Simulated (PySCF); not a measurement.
Substituent effects on chemical shifts

Parent skeleton `[CH2:1]=[C:2]([CH3:3])[SiH2:4][CH2:5][F:6]`; one hydrogen on atom 5 is replaced by X. Hydrogens on one atom are averaged.

- shielding tensors at PBE0/pcSseg-1 (GIAO)
- coordinates at the GFN2-xTB level
- run in PySCF 2.14.0 with density-fitted response routines
- one conformer, gas phase, non-relativistic, one averaged value for each set of equivalent atoms

Scale: ¹³C (σref 186.93) and ²⁹Si (σref 349.16) and ¹H (σref 31.72) against TMS; ¹⁹F (σref 170.95) vs CFCl3 (reference shieldings calculated alike).

Parent (X = H): C1 136.0, C2 151.7, C3 28.1, Si4 -44.3, C5 81.1, F6 -299.9, H(C1) 5.91, H(C3) 2.17, H(Si4) 4.35 ppm. Effects are Δδ = δ(X) − δ(H), positive for deshielding.

Q: Order these by the shift of F6, most shielded first.
A. X = C2H5
B. X = CH2SiH3
C. X = COOCH3
D. X = CH2Cl
E. X = CHCl2
F. X = COCH3

A: C (+39.8 ppm), A (+43.4 ppm), F (+49.5 ppm), D (+57.5 ppm), E (+73.0 ppm), B (+86.2 ppm).

Unscaled 19F shifts against computed CFCl3 carry errors that often reach 10 to 50 ppm.

Cost: 8 timed runs behind this (PBE0/pcSseg-1 NMR shielding; inputs of 15 to 21 atoms) took 18 to 97 s of wall time each (median 54 s), on one thread of various Arm Neoverse and Intel Xeon processors. The hosts were shared with other jobs, which can slow a run.
